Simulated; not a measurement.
All-electron atom: Ru IV in [Kr] 4d5 (the NIST ground configuration).

All-electron calculation, Dirac Kohn-Sham, relativistic LDA (MacDonald-Vosko exchange, VWN5 correlation), spin-unpolarised, spherical densities, finite nucleus; open shells fill j = l - 1/2 first; Fermi nuclear charge, rms radius 4.4809 fm. Program: a radial shooting solver on a logarithmic mesh with Libxc functionals.

Energy parts (eV):
part                       energy
total                 -122979.431
kinetic                127644.289
electron-nucleus      -296071.711
Hartree                 48777.691
exchange-correlation    -3329.700

Orbitals (lengths in bohr, moments of r in powers of bohr):
orbital  occ.  eigenvalue (eV)      <r^4>
1s1/2       2        -21840.51  5.988e-06
2s1/2       2        -3174.238   0.001086
2p1/2       2        -2940.363  0.0007132
2p3/2       4        -2810.552  0.0008070
3s1/2       2        -587.7796    0.05388
3p1/2       2        -496.3889    0.05449
3p3/2       4        -474.3270    0.06030
3d3/2       4        -311.2270    0.05868
3d5/2       6        -306.9070    0.06062
4s1/2       2        -110.7169      2.012
4p1/2       2         -83.0338      2.876
4p3/2       4         -79.5092      3.192
4d3/2       4         -37.7463      10.33
4d5/2       1         -37.3287      10.68

The highest occupied level is 4d5/2 at -37.329 eV. Summed over all electrons, <r^2> = 26.36 bohr^2, which gives a Langevin (diamagnetic) susceptibility term of -20.9 x 10^-6 cm^3/mol.

Timing: the run behind this took 0.11 s of wall time on one thread (processor not recorded).
